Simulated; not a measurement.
Charge is removed step by step from the 6d3/2 level of Bh+, starting from [Rn] 5f14 6d(3/2: 4, 5/2: 0) 7s2. Calculated with a radial shooting solver on a logarithmic mesh with Libxc functionals: Dirac Kohn-Sham, LDA (Slater exchange, Perdew-Wang correlation), spin-unpolarised, spherical densities, finite nucleus; Fermi nuclear charge, rms radius 5.97 fm (estimated from 0.836 A^(1/3) + 0.57 fm).

removed (e)  E - E(0) (eV)  eigenvalue (eV)  E minus straight line (eV)
0                    0.000          -13.861                       0.000
0.25                 3.768          -16.295                      -0.944
0.5                  8.154          -18.802                      -1.271
0.75                13.175          -21.380                      -0.962
1                   18.849          -24.023                       0.000

Removing the whole electron costs 18.849 eV by Delta-SCF, against 13.861 eV from minus the eigenvalue at the starting occupation. Slater's transition state (half an electron removed) gives 18.802 eV. Integrating minus the eigenvalue over the occupation (Janak's theorem) gives 18.849 eV. The mean slope of the eigenvalue, de/dn, is 10.2 eV per electron.

Time and hardware: 5 timed runs behind this needed 0.19 to 0.23 s of wall time each (median 0.21 s), on one thread (processor not recorded).
